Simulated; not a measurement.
All-electron atom: No III in [Rn] 5f12 7s2 (not the ground configuration). Calculated with a radial shooting solver on a logarithmic mesh with Libxc functionals: Dirac Kohn-Sham, PBEsol, spin-unpolarised, spherical densities, finite nucleus; open shells fill j = l - 1/2 first; Fermi nuclear charge, rms radius 5.9 fm (estimated from 0.836 A^(1/3) + 0.57 fm).

Normalised radial functions P(r) = r R(r) (large component), r in bohr:

| r | 6p3/2 | 5f5/2 | 5f7/2 |
|---|---|---|---|
| 0.002349 | 0.0085 | 0.0000 | 0.0000 |
| 0.003209 | 0.0144 | 0.0000 | 0.0000 |
| 0.004384 | 0.0242 | 0.0000 | 0.0000 |
| 0.005989 | 0.0395 | 0.0001 | 0.0000 |
| 0.008182 | 0.0626 | 0.0002 | 0.0001 |
| 0.01118 | 0.0945 | 0.0005 | 0.0004 |
| 0.01527 | 0.1333 | 0.0014 | 0.0011 |
| 0.02086 | 0.1695 | 0.0041 | 0.0033 |
| 0.0285 | 0.1817 | 0.0111 | 0.0094 |
| 0.03894 | 0.1378 | 0.0289 | 0.0252 |
| 0.0532 | 0.0149 | 0.0699 | 0.0628 |
| 0.07267 | -0.1553 | 0.1534 | 0.1410 |
| 0.09928 | -0.2481 | 0.2951 | 0.2767 |
| 0.1356 | -0.1127 | 0.4750 | 0.4538 |
| 0.1853 | 0.2036 | 0.5937 | 0.5792 |
| 0.2531 | 0.3346 | 0.4828 | 0.4878 |
| 0.3458 | -0.0074 | 0.0414 | 0.0712 |
| 0.4725 | -0.4586 | -0.5852 | -0.5424 |
| 0.6455 | -0.3309 | -1.0365 | -1.0039 |
| 0.8818 | 0.3599 | -1.0701 | -1.0632 |
| 1.205 | 0.8987 | -0.7905 | -0.8056 |
| 1.646 | 0.8703 | -0.4450 | -0.4678 |
| 2.248 | 0.4973 | -0.1907 | -0.2089 |
| 3.072 | 0.1725 | -0.0593 | -0.0687 |
| 4.196 | 0.0326 | -0.0118 | -0.0147 |
| 5.733 | 0.0028 | -0.0012 | -0.0017 |
| 7.832 | 0.0001 | -0.0001 | -0.0001 |

6p3/2: eigenvalue -46.332 eV, 4 radial nodes at r = 0.0547, 0.153, 0.344, 0.760 bohr, <r> = 1.55 bohr, 90 % of the charge inside 2.24 bohr. 5f5/2: eigenvalue -35.508 eV, 1 radial node at r = 0.354 bohr, <r> = 0.970 bohr, 90 % of the charge inside 1.52 bohr. 5f7/2: eigenvalue -32.938 eV, 1 radial node at r = 0.359 bohr, <r> = 0.999 bohr, 90 % of the charge inside 1.57 bohr.

Cost: the run behind this took 0.19 s (wall time) on one thread (processor not recorded).
